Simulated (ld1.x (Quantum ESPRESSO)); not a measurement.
**Varying the TM semilocal potential for neptunium**

Base potential:

Np (Z = 93), norm-conserving Troullier–Martins (semilocal form), made with ld1.x (Quantum ESPRESSO) 7.5 (LDA (PZ), scalar-relativistic). Core [Xe] 4f14 5d10, reference 5f4 6s2 6p6 6d1 7s1 7p0 (charge +1). Waves: 6p (bound): rc 1.80 bohr; 6d (bound): rc 3.20 bohr; 5f (bound): rc 1.65 bohr; 6s (bound): rc 1.80 bohr. Local part: the s channel. Core correction: none.

Occupied shells without a wave of their own: 7s. They enter only through the test configuration that unscreens the potential.

All-electron outer shells of the reference configuration (LDA (PZ), scalar-relativistic, ld1.x):

```tsv
shell	level (eV)	outermost node (bohr)	outermost maximum (bohr)
5p	-223.54	0.40	0.69
5d	-110.91	0.42	0.78
6s	-56.43	0.76	1.31
6p	-30.36	0.87	1.58
5f	-10.63	0.43	1.02
7s	-9.73	1.70	3.25
6d	-8.13	1.05	2.32
7p	-5.53	2.14	4.34
```

Cutoffs, loose and tight: the cutoffs (Ry, on a coarse ladder) from which the occupation-weighted sum of valence levels, in a spherical-Bessel basis at the reference potential, stays within 10 and 1 mRy of its value at 400 Ry. They do not see the model core or the augmentation charge, which bear on the density cutoff. Test errors are all-electron minus pseudo excitation energies from the reference, over the configurations 5f4 6s2 6p6 6d1 7s2 7p0; 5f4 6s2 6p6 6d1 7s0 7p0; 5f4 6s2 6p6 6d0 7s0 7p0; 5f4 6s2 6p6 6d1 7s1.5 7p0; 5f3 6s2 6p6 6d2 7s2 7p0; 5f4 6s2 6p6 6d2 7s1 7p0; 5f5 6s2 6p6 6d0 7s2 7p0 (two spin-polarised tests are not counted in the largest error). A dash means not determined; rows that change the core or the reference have their own tests.

A semilocal file is local in each channel, so a ghost entry of none says nothing of the separable form that plane-wave codes build from it.

| change | outcome | cutoff, loose | cutoff, tight | bound ghosts | largest test error (meV) |
| --- | --- | --- | --- | --- | --- |
| base | generated, misses its reference levels by 0.30 eV | 100 Ry | 110 Ry | none | -520 |
| wave 6d (bound): rc 3.20 bohr becomes 6d (bound): rc 2.12 bohr | generated, misses its reference levels by 0.30 eV | 100 Ry | 110 Ry | none | -518 |
| wave 6d (bound): rc 3.20 bohr becomes 6d (bound): rc 2.34 bohr | generated, misses its reference levels by 0.30 eV | 100 Ry | 110 Ry | none | -518 |
| wave 6d (bound): rc 3.20 bohr becomes 6d (bound): rc 2.78 bohr | generated, misses its reference levels by 0.30 eV | 100 Ry | 110 Ry | none | -519 |
| wave 6d (bound): rc 3.20 bohr becomes 6d (bound): rc 3.12 bohr | generated, misses its reference levels by 0.30 eV | 100 Ry | 110 Ry | none | -520 |
| wave 6d (bound): rc 3.20 bohr becomes 6d (bound): rc 3.44 bohr | generated, misses its reference levels by 0.30 eV | 100 Ry | 110 Ry | none | -519 |
| wave 6d (bound): rc 3.20 bohr becomes 6d (bound): rc 3.84 bohr | generated, misses its reference levels by 0.30 eV | 100 Ry | 110 Ry | none | -514 |
| wave 6d (bound): rc 3.20 bohr becomes 6d (bound): rc 4.14 bohr | generated, misses its reference levels by 0.30 eV | 100 Ry | 110 Ry | none | -503 |
| wave 6d (bound): rc 3.20 bohr becomes 6d (bound): rc 4.42 bohr | generated, misses its reference levels by 0.30 eV | 100 Ry | 110 Ry | none | -482 |
| wave 6d (bound): rc 3.20 bohr becomes 6d (bound): rc 4.76 bohr | generated, misses its reference levels by 0.30 eV | 100 Ry | 110 Ry | none | -446 |

Reading the sweep of the d radius (base included, trends over the rows without a ghost): The loose cutoff stays near 100 Ry. The median size of the test errors (rows with all tests solved) stays near 240.0 meV.

Run times: 10 timed runs behind this needed 2.3 to 3.4 s of wall time each (median 2.3 s), on one thread (processor not recorded).
